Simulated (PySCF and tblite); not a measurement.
Results of a calculation; reference values are marked as such.
C8H10, numbered as in [CH:1]#[C:2][C@@H:3]1[CH2:4][CH2:5][C@@H:6]2[CH2:7][C@H:8]12.

Search: ETKDG, MMFF94s, GFN2-xTB, 60 starts; geometries at GFN2-xTB. Weights use PBE0-D3(BJ)/def2-SVP (IEF-PCM, dimethylsulfoxide) energies plus GFN2-xTB zero-point and thermal terms (modes under about 100 cm⁻¹ blended into free rotors). Symmetry numbers and mirror images are counted. Conformers within 3 kcal/mol (GFN2-xTB free energy) were kept, 9 at most. GIAO shieldings: wB97X-D/pcSseg-1 (IEF-PCM, dimethylsulfoxide). Shifts are against TMS (¹H), TMS (¹³C) at the same level; of two unlike H on one atom, a is the less shielded. (PySCF 2.14, tblite 0.8.)

List the conformer-averaged shifts at 298.15 K.

¹H: 2.95 (H3, 1H), 2.03 (H4a, 1H), 1.93 (H5a, 1H), 1.90 (H5b, 1H), 1.88 (H1, 1H), 1.54 (H8, 1H), 1.43 (H6, 1H), 1.31 (H4b, 1H), 0.45 (H7a, 1H), 0.35 (H7b, 1H) ppm. ¹³C: 96.2 (C2), 76.0 (C1), 33.5 (C4), 32.6 (C3), 32.0 (C5), 26.8 (C8), 22.6 (C6), 7.4 (C7) ppm.

How do the conformers differ?

The 5-ring runs over atoms 3–4–5–6–8.
```csv
conformer,shape,weight %
1,"5-ring envelope (ring torsions 28, -17, 0, 17, -27°)",99.9
2,"5-ring envelope (ring torsions -28, 18, -1, -16, 28°)",0.1
```

| signal | 1 | 2 | average |
| --- | --- | --- | --- |
| H1 | 1.88 | 1.98 | 1.88 |
| H3 | 2.95 | 3.21 | 2.95 |
| H4a | 2.03 | 2.48 | 2.03 |
| H4b | 1.31 | 1.74 | 1.31 |
| H5a | 1.93 | 2.06 | 1.93 |
| H5b | 1.90 | 1.52 | 1.90 |
| H6 | 1.43 | 1.63 | 1.43 |
| H7a | 0.44 | 0.96 | 0.45 |
| H7b | 0.35 | 0.66 | 0.35 |
| H8 | 1.54 | 1.74 | 1.54 |
| C1 | 76.0 | 78.3 | 76.0 |
| C2 | 96.2 | 96.2 | 96.2 |
| C3 | 32.6 | 33.8 | 32.6 |
| C4 | 33.5 | 47.4 | 33.5 |
| C5 | 32.0 | 33.4 | 32.0 |
| C6 | 22.6 | 26.5 | 22.6 |
| C7 | 7.4 | 22.4 | 7.4 |
| C8 | 26.8 | 28.2 | 26.8 |

Shifts are unscaled: against experiment ¹³C can be off by 15 ppm or more and ¹H by 0.8 ppm.

Time and hardware: the calculation behind this (18 atoms in its input) took 1.9 min on one thread of Intel Xeon 6975P-C. The host was shared with other jobs.
